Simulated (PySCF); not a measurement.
## Diatomic cations of Zn with the halogens

PBE with double-zeta basis sets in PySCF, for the lowest determinant that a PBE0 search found; no spin–orbit coupling. De refers to high-spin ground-configuration atoms (the charge goes to the atom of lower measured ionisation energy or higher electron affinity, which is not always the lowest computed limit). A positive dipole points towards Zn; it is taken about the centre of mass and depends on that origin.

| M | basis | charged atom | state (unpaired electrons) | Re (Å) | ωe (cm⁻¹) | De (eV) | μ (D) |
| --- | --- | --- | --- | --- | --- | --- | --- |
| F | x2c-SVPall | Zn+ | singlet (closed shell) | 1.739 | 676 | 3.17 | 5.15 |
| Cl | x2c-SVPall | Zn+ | singlet (closed shell) | 2.082 | 434 | 2.77 | 4.62 |
| Br | pcseg-1 | Zn+ | singlet (closed shell) | 2.216 | 327 | 2.59 | 6.32 |
| I | def2-SVP | Zn+ | singlet (closed shell) | 2.399 | 263 | 2.48 | 6.61 |
| At | def2-SVP | At+ | singlet (closed shell) | 2.491 | 232 | n/a | 7.14 |

The shortest bond is that of ZnF⁺ (1.739 Å), the longest that of ZnAt⁺ (2.491 Å).

The rows differ in basis set, which adds steps of its own.

Down a group the atoms grow and get heavier, so bonds lengthen and wavenumbers fall; this series shows no clear exception.

These are scalar-relativistic numbers at best; spin–orbit coupling would shift them, the dissociation energy most. For an ion De counts to the pair picked by the measured ionisation energies or electron affinities, which need not be the lowest pair at this level.
